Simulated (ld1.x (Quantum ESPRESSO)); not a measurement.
## B: ultrasoft pseudisation with PBE, scalar-relativistic reference atom.

ld1.x (Quantum ESPRESSO) 7.5 input, shortened:

```
&input
   title='B', zed=5., rel=1, dft='PBE', iswitch=3,
   config='[He] 2s2 2p1 3d-2'
 /
 &inputp
   pseudotype=3, tm=.true., lloc=2,
   nlcc=.false.,
   which_augfun='PSQ', rmatch_augfun=0.85
 /
5
2S  1  0   2.00   0.00  0.90  1.15  0.0
2S  1  0   0.00  -0.05  0.90  1.15  0.0
2P  2  1   1.00   0.00  1.75  2.30  0.0
2P  2  1   0.00   0.50  1.75  2.30  0.0
3D  3  2  -2.00   0.40  2.25  2.25  0.0
 &test
   configts(1)='2s2 2p1'
 /
```

All-electron outer shells of the reference configuration (PBE, scalar-relativistic, ld1.x):

```json
{"shell": "1s", "level (eV)": "-180.59", "outermost node (bohr)": "–", "outermost maximum (bohr)": "0.21"}
{"shell": "2s", "level (eV)": "-9.44", "outermost node (bohr)": "0.46", "outermost maximum (bohr)": "1.52"}
{"shell": "2p", "level (eV)": "-3.61", "outermost node (bohr)": "–", "outermost maximum (bohr)": "1.57"}
```

What the tests gave:

```json
{
 "Cutoffs needed": "21 Ry and 30 Ry (the cutoffs (Ry, on a coarse ladder) from which the occupation-weighted sum of valence levels, in a spherical-Bessel basis at the reference potential, stays within 10 and 1 mRy of its value at 400 Ry)",
 "Ghost test": "no extra level below or beside the all-electron valence levels (s, p, d, f tested) (spherical-Bessel basis up to 400 Ry, 20 bohr box)",
 "Largest excitation error": "+256 meV (all-electron minus pseudo) for 2s0 2p3, out of 7 test configurations",
 "Lowest eigenvalue of the overlap operator": "0.43 (s channel)",
 "Density cutoff estimated by the generator": "324 Ry"
}
```

Generation and tests took about 3.1 s on one core of a shared server CPU.
